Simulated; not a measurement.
The gradient vanishes at this geometry of Na(OH).

```xyz
3

Na    -1.0750    -0.7831    -0.8864
O      0.2188     0.1553     0.1797
H      0.8562     0.6277     0.7066
```
Charge 0, spin multiplicity 1.

### Question
Is this stationary point a minimum or a saddle point for CAM-B3LYP/def2-TZVP, unrestricted as run? Give the evidence from the Hessian.

### Answer
Minimum. Harmonic wavenumbers (cm⁻¹): 219, 219, 590, 3975. No other multiplicity that converged ends lower. At this point <S²> = 0.00.
